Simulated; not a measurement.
Saddle point of CH7BO3, singlet (BH₃O₂ ([OH][BH][OH]) + CH₄O ([CH3][OH]) → CH₅BO₃ ([CH3][O][B]([OH])[OH]) + H₂; bonds formed: B1–O6, H2–H5; bonds broken: B1–H2, H5–O6), PBE0-D4/def2-TZVP structure:

```
atom    x (Å)    y (Å)    z (Å)
  B1  -0.5545  -0.7050   0.1728
  H2  -0.1085  -1.5572  -0.8905
  O3  -0.7893  -1.4391   1.3228
  O4  -1.5654   0.1189  -0.2883
  H5   0.6693  -0.8528  -0.7001
  O6   0.8626  -0.0095   0.1235
  C7   0.9522   1.3434  -0.3120
  H8  -0.0203  -1.9109   1.6444
  H9  -2.3875  -0.0596   0.1720
 H10   0.3782   1.5037  -1.2269
 H11   0.5589   1.9971   0.4664
 H12   2.0042   1.5711  -0.4840
```

Energies are electronic, without zero-point energy. Barriers and step energies count from the start structure reached by relaxing down the imaginary mode; all methods use the PBE0-D4 structures, on which another method's saddle can fall below an end. Program: an electronic-structure code. Basis: def2-TZVPP, with def2-QZVPP for the basis limit. Cores are frozen in the correlated methods. B3LYP uses VWN-RPA correlation. Extrapolation: Hartree–Fock as exp(−7.88 √X), correlation as X^−2.97.

```tsv
method	barrier (kJ/mol)	step energy (kJ/mol)
SPW92	75.6	-89.7
PBE-D4	116.3	-83.4
BLYP-D4	136.4	-87.4
r2SCAN-D4	119.9	-93.7
B97M-V	132.9	-93.1
PBE0-D4	128.1	-85.4
B3LYP-D4	144.0	-88.3
r2SCAN0-D4	129.5	-93.2
BHLYP-D4	158.9	-90.3
CAM-B3LYP-D4	142.9	-88.9
wB97X-V	139.9	-87.7
wB97M-V	?	-89.5
B2PLYP	148.3	-86.5
PBE-QIDH	?	-88.5
RPA on PBE	?	-86.3
HF	209.2	-87.2
MP2	135.8	-92.2
CCSD	153.3	-88.0
CCSD(T)	142.8	-89.4
```

**Question.** Fill in the withheld barriers. (An estimate is asked for; the value comes from the calculation.)

**Answer.** By the calculation: RPA on PBE 144.5; PBE-QIDH 135.9; wB97M-V 137.2 kJ/mol. Each is the energy of the saddle less that of the start structure, by the same method.

For comparison, the barrier by CCSD(T) at an estimated basis limit (MP2 extrapolated from triple and quadruple zeta, plus CCSD(T) − MP2 in triple zeta) is 145.3 kJ/mol.

The T1 diagnostic stays at or below 0.013.

The step is the kind of ligand exchange by which a precursor binds to a hydroxyl group, or is hydrolysed, in atomic layer deposition of oxides.

Labels in which every atom is bracketed show which atoms are joined, not bond orders.

For scale, one of the runs: CCSD(T)/def2-TZVPP, 253 basis functions, launched by `dft run in.yaml --threads 8 --pin off --events-out ev --progress --plain --max-ram 19148MiB`. Time: 67 s of wall clock on 8 CPU threads of an Intel Xeon Platinum 8259CL; the host was shared. Peak host memory: 6.1 GiB.
